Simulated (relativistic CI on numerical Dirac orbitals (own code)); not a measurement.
**Fr XVIII: q coefficients and field-shift factors**

Calculated at this level of theory: Dirac-Coulomb-Breit CI, separate exchange-only KLI orbitals for each configuration, derivatives by finite differences, unscaled Slater integrals, QED left out (own radial code, finite nucleus).

Configuration list (outside the closed core [Kr] 4d10 4f14 5s2): 5p6.5d2, 5p6.5d.5f, 5p5.5d3, 5p6.5d.6s, 5p6.5f2, 5p6.5d.6p, 5p6.6s2. Double excitations out of closed p, d and f shells are left out; levels of such configurations are missing from the list, as are those of other unlisted configurations, and high levels can miss mixing partners.

With x = (α/α₀)² − 1 an excitation energy changes as ω = ω₀ + qx; K = 2q/ω₀ is the relative enhancement. Terms are leading LS components, so labels can repeat. The field-shift factor is F = δν/δ⟨r²⟩ for the transition from the lowest level.

Lowest level 5p6.5d2 3F_2.

| Level | ω₀ (cm⁻¹) | q (cm⁻¹) | F (GHz/fm²) |
| --- | --- | --- | --- |
| 5p6.5d2 3P_0 | 32017 | 3945 | 0.895 |
| 5p6.5d2 3F_3 | 49202 | 52880 | 4.49 |
| 5p6.5d2 3P_2 | 65435 | 51980 | 5.1 |
| 5p6.5d2 1G_4 | 70008 | 57470 | 5.26 |
| 5p6.5d2 3P_1 | 70421 | 52990 | 4.97 |
| 5p6.5d2 3F_4 | 113588 | 102100 | 9.2 |
| 5p6.5d2 3P_2 | 122611 | 106300 | 10.2 |
| 5p6.5d2 1S_0 | 160774 | 102000 | 10.7 |
| 5p5.5d3 5F°_2 | 650306 | 34200 | 21.8 |
| 5p5.5d3 5D°_1 | 654486 | 38740 | 21.7 |
| 5p5.5d3 5D°_0 | 662591 | 40260 | 22 |
| 5p5.5d3 5F°_3 | 671333 | 44150 | 22.9 |
| 5p5.5d3 5D°_3 | 687574 | 70770 | 25.2 |
| 5p5.5d3 5S°_2 | 692410 | 85720 | 25.8 |
| 5p5.5d3 5F°_4 | 694727 | 86910 | 27 |
| 5p5.5d3 3F°_2 | 702148 | 84680 | 25.7 |
| 5p6.5d.6s 3D_1 | 706435 | -209800 | 653 |
| 5p5.5d3 5D°_1 | 706595 | 85890 | 24.7 |
| 5p5.5d3 5G°_5 | 709510 | 89240 | 27.4 |
| 5p6.5d.6s 3D_2 | 710440 | -207800 | 649 |
| 5p5.5d3 3G°_3 | 711412 | 84200 | 26.3 |
| 5p5.5d3 3F°_4 | 712196 | 86660 | 26.5 |
| 5p5.5d3 3H°_6 | 718316 | 83750 | 27.3 |

At this charge energies of transitions that change n are usually good to better than 1 %, and those within a shell (Δn = 0) to a few per cent. Terms inside the open d or f shell come out 10 to 20 % too wide with unscaled integrals.

**Question.** Which transition from the lowest level has the largest |K|?

**Answer.** 5p6.5d2 3F_3 at 49202 cm⁻¹, K = 2.15.
